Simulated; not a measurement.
Reactions of CH₈OSiSn, SMILES `[OH][SnH2][CH2][SiH3]`.

Program: an electronic-structure code. Geometries: PBE0-D4/def2-TZVP. ΔE: electronic, gas phase. CCSD(T)/CBS is the MP2 limit (def2-TZVPP, def2-QZVPP) plus CCSD(T) − MP2 in def2-TZVPP, frozen cores. This one scheme is used for every species. Elements past krypton have def2 core potentials. For As, Mo, Se, Sn outer-core shells are correlated without core-valence functions, which leaves a few kJ/mol of doubt a bond. Scalar relativity is left out up to krypton. One conformer a species, not always the lowest.

Problem. Order these by ΔE at CCSD(T)/CBS, lowest first. (An estimate is asked.)
A. `[OH][SnH2][CH2][SiH3]` + `[AsH3]` → `[SiH3]C[AsH2]` + `[OH][SnH3]`
B. `[OH][SnH2][CH2][SiH3]` + `NB(F)F` → `[NH2][SnH2][OH]` + `FB(F)C[SiH3]`
C. `[OH][SnH2][CH2][SiH3]` + `ClC1C[SiH2]1` → `[OH][SnH2][Cl]` + `[SiH3]CC1C[SiH2]1`
D. `[OH][SnH2][CH2][SiH3]` + H₂S → `[OH][SnH2][SH]` + `C[SiH3]`
E. `[OH][SnH2][CH2][SiH3]` + `S=C[SiH2][SeH]` → `[OH][SnH2][SeH]` + `[SiH3]C[SiH2]C=S`
F. `[OH][SnH2][CH2][SiH3]` + `[CH3][Mo]([OH])(=[S])=[S]` → `[CH3][SnH2][CH2][SiH3]` + `[OH][Mo]([OH])(=[S])=[S]`
G. `[OH][SnH2][CH2][SiH3]` + `[NH2][AlH][CH]=O` → `O=[CH][SnH2][OH]` + `[NH2][AlH][CH2][SiH3]`
H. `[OH][SnH2][CH2][SiH3]` + `N=CCO` → `O[CH2][SnH2][OH]` + `N=CC[SiH3]`

Solution. C (-1.27 eV), D (-0.75 eV), F (-0.52 eV), E (-0.38 eV), G (-0.08 eV), A (+0.31 eV), H (+0.52 eV), B (+0.93 eV).

Largest T1 diagnostic: 0.025, for `[CH3][Mo]([OH])(=[S])=[S]`, so its coupled-cluster energy is less sure.

Wall times of runs on species here (3 to 15 atoms): PBE0-D4/def2-TZVPP single point (25 runs), 0.25 to 6 s each on 2 to 4 threads, plus one NVIDIA H100 GPU for one of the runs; CCSD(T)/def2-QZVPP single point (3 runs), 8 s to 2.5 min each on 2 to 4 threads. They ran on various AMD EPYC, Arm Neoverse and Intel Xeon processors (where recorded). Some hosts and some GPUs were shared, so the times are rough. The program was a development build.
